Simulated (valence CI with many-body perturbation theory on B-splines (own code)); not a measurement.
**Th⁹⁺ in brief**

Computed by relativistic CI+MBPT: three valence electrons over a frozen Dirac-Fock core [Xe] 4f14 5d10, a basis of 8 s, 8 p, 9 d, 9 f, 6 g, 3 h, 2 i functions for each j, with the one-electron correlation potential Σ1 (screened to all orders), the two-electron term Σ2, the three-electron term Σ3, Breit, model QED; selected single and double excitations, second order for the rest, scaled by the run's own slope (own B-spline code, finite nucleus).

No measured levels were compared; by estimate levels hold to about 250 cm⁻¹ or 0.2 % of their energy and the worst to 1 %, as in measured heavy ions of charge 2 to 7; those with d or f electrons hold less well. The list stops below the first excitations out of the core.

Levels are named by their leading jj configuration (3d3/2^4 stands for four electrons in 3d with j = 3/2), which in mixed levels can hold well under half, so a name can repeat and another be missing.

Rates and lifetimes use the calculated energies. Strong lines usually hold to 10 to 20 %, long lifetimes can be off by a factor of two.

Q: What is the ground level?

A: (6s^2 6p1/2) J=1/2, composition 99 % 6s2 6p 2P°, g = 0.665.

Q: What is the ionisation energy?

A: 134 eV; NIST lists 133 ± 2.2 eV (theoretical).

Q: How well does LS coupling describe the low levels?

A: Among the lowest 20 levels the leading LS term, summed over configurations, holds 66 % on average. For single configurations the figures are 63 % in LS and 80 % in jj coupling. Terms mix most in the J = 5/2 level at 316920 cm⁻¹, where the leading one holds 29 %.

Q: Where does the other parity begin?

A: At (6s 6p1/2^2) J=1/2, 151460 cm⁻¹.

Q: Among levels below 478870 cm⁻¹, which E1 lines absorb most strongly from the ground level?

A: to (6s^2 6d3/2) J=3/2 at 32.31 nm, f = 0.762; to (5f5/2 6s 6p1/2) J=3/2 at 30.80 nm, f = 0.648; to (6s 6p1/2 6p3/2) J=1/2 at 38.99 nm, f = 0.641.

The run behind this took 3.3 min of wall time on one thread of Intel Xeon at 2.3 GHz. The host was shared with other jobs, which can slow a run.
